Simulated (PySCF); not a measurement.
Species: (Me2Al-mu-OH)2, C₄H₁₄Al₂O₂.
Bonds: Al1–C2, Al1–C3, Al1–O4, Al1–O8, O4–Al5, Al5–C6, Al5–C7, Al5–O8. Hydrogens: H9, H10, H11 on C2; H12, H13, H14 on C3; H15 on O4; H16, H17, H18 on C6; H19, H20, H21 on C7; H22 on O8.

The closed-shell ground state was solved at several levels (PySCF, density fitting, gas phase, non-relativistic). The structure is a single PBE0-D3(BJ)/def2-SVP conformer in the gas phase; no vibrational or solvent corrections.

```json
{"level": "B3LYP/def2-SVPD", "basis functions": "286", "HOMO (eV)": "-6.90", "LUMO (eV)": "-0.71", "gap (eV)": "6.19", "dipole (D)": "0.10"}
{"level": "PBE0/pcSseg-1 (pcSseg-2 on Al)", "basis functions": "258", "HOMO (eV)": "-7.09", "LUMO (eV)": "0.25", "gap (eV)": "7.34", "dipole (D)": "0.12"}
{"level": "B3LYP/pcSseg-1 (pcSseg-2 on Al)", "basis functions": "258", "HOMO (eV)": "-6.86", "LUMO (eV)": "-0.03", "gap (eV)": "6.83", "dipole (D)": "0.11"}
```

(1) Estimate the row for PBE/pcSseg-1 (pcSseg-2 on Al), a basis of 258 functions; the other rows only guide the guess.

(2) Over all these levels, which gives the widest orbital gap and which the narrowest?

(3) In the pcSseg-1 (pcSseg-2 on Al) basis, how does the gap go with the fixed share of exact exchange?

(4) How far do the dipole and the HOMO energy spread over the levels?

Results:

(1) HOMO -5.78 eV, LUMO -0.50 eV, gap 5.28 eV, dipole 0.11 D.

(2) PBE0/pcSseg-1 (pcSseg-2 on Al) (global hybrid, 25 % exact exchange) has the widest, 7.34 eV, and PBE/pcSseg-1 (pcSseg-2 on Al) (GGA) the narrowest, 5.28 eV. The two share the basis. From the narrowest to the widest the HOMO moves by -1.31 eV and the LUMO by +0.75 eV.

(3) PBE (0 %) 5.28 eV; B3LYP (20 %) 6.83 eV; PBE0 (25 %) 7.34 eV. Each rise in the share widens the gap here.

(4) The dipole runs from 0.10 to 0.12 D (mean 0.11 D) and the HOMO from -7.09 to -5.78 eV.

Wall-clock times with 22 atoms in the input: B3LYP/pcSseg-1 Al:pcSseg-2 NMR shielding, 27 s; PBE/pcSseg-1 Al:pcSseg-2 NMR shielding, 37 s; PBE0/pcSseg-1 Al:pcSseg-2 NMR shielding, 38 s; TDDFT B3LYP/def2-SVPD, 52 s. They ran on 2 threads of Intel Xeon at 2.6 GHz. The times give a sense of scale, and aren't a controlled comparison. The hosts were shared, so the times are rough.
